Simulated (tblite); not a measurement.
C6H10O2SSi.
Numbering: `[CH3:1][S@@:2](=[O:3])[CH2:4][c:5]1[cH:6][cH:7][o:8][c:9]1[SiH3:10]` (hydrogens: H11, H12, H13 on C1; H14, H15 on C4; H16 on C6; H17 on C7; H18, H19, H20 on Si10)

Structure optimised with GFN2-xTB, isolated species.

Question: Give the optimised bond lengths and angles.

Answer: 
| bond | length (Å) |
| --- | --- |
| C1–S2 | 1.846 |
| S2=O3 | 1.462 |
| S2–C4 | 1.877 |
| C4–C5 | 1.473 |
| C5–C6 | 1.420 |
| C6–C7 | 1.360 |
| C7–O8 | 1.338 |
| O8–C9 | 1.358 |
| C9–Si10 | 1.874 |
| C5–C9 | 1.376 |
| C1–H11, C1–H12, C1–H13 | 1.084 |
| C4–H14 | 1.090 |
| C4–H15 | 1.088 |
| C6–H16 | 1.071 |
| C7–H17 | 1.072 |
| Si10–H18, Si10–H19, Si10–H20 | 1.464 |

Bonds in one row agree within 0.01 Å and their mean is given. A selection of angles:
| angle | degrees |
| --- | --- |
| S2–C1–H11 | 108.8 |
| S2–C1–H13 | 107.6 |
| H11–C1–H12 | 111.2 |
| H11–C1–H13 | 110.3 |
| C1–S2–O3 | 105.8 |
| C1–S2–C4 | 95.3 |
| O3–S2–C4 | 105.0 |
| S2–C4–C5 | 110.4 |
| S2–C4–H14 | 104.2 |
| S2–C4–H15 | 107.8 |
| C5–C4–H14 | 111.9 |
| C5–C4–H15 | 112.6 |
| H14–C4–H15 | 109.6 |
| C4–C5–C6 | 125.8 |
| C4–C5–C9 | 127.7 |
| C6–C5–C9 | 106.4 |
| C5–C6–C7 | 105.9 |
| C5–C6–H16 | 126.8 |
| C7–C6–H16 | 127.3 |
| C6–C7–O8 | 110.8 |
| C6–C7–H17 | 131.8 |
| O8–C7–H17 | 117.5 |
| C7–O8–C9 | 107.9 |
| O8–C9–Si10 | 117.0 |
| C5–C9–O8 | 109.0 |
| C5–C9–Si10 | 133.9 |
| C9–Si10–H18 | 109.5 |
| C9–Si10–H19 | 107.6 |
| H18–Si10–H19 | 111.1 |
| H18–Si10–H20 | 109.6 |

Torsions: C1–S2–C4–C5 66° (synclinal); S2–C4–C5–C6 62° (synclinal).

The 4 C–C bonds span 1.360 Å (C6–C7, aromatic) to 1.473 Å (C4–C5, drawn single), a spread of 0.113 Å. S2 (sulfinyl sulfur) is pyramidal (angles 105.8°, 105.0° and 95.3°, sum 306.1°, 0.74 Å off the plane of its three neighbours). The 2 C–S bonds span 1.846 Å (C1–S2, drawn single) to 1.877 Å (S2–C4, drawn single), a spread of 0.031 Å. O8 (furan-type oxygen) is bent (angle 107.9°). Of the pairs four or more bonds apart, C5···H11 is among the closest relative to their van der Waals radii: 2.69 Å, 93 % of the sum of Bondi's values. The 5-membered ring C5–C6–C7–O8–C9 has internal angles of 105.9° to 110.8° (sum 540°, against 540° for a flat polygon); it is planar, 0.00 Å rms from its mean plane, widest ring torsion 1°. Si10 (SiH3 silicon) is tetrahedral (angles from 107.6° to 111.1°).

Point group: C1 (no symmetry element, even within 0.4 Å). GFN2-xTB frequencies show an imaginary mode (39i cm⁻¹), so the point is no minimum at that level. 3 starts were optimised and ended at 0.00, 0.34 and 0.37 kcal/mol (GFN2-xTB); the lowest of these is shown.

Time: 1.3 s wall. Hardware: one thread of an Arm Neoverse V1 (shared host). This is the geometry optimisation.

The numbers are calculated, not measured.
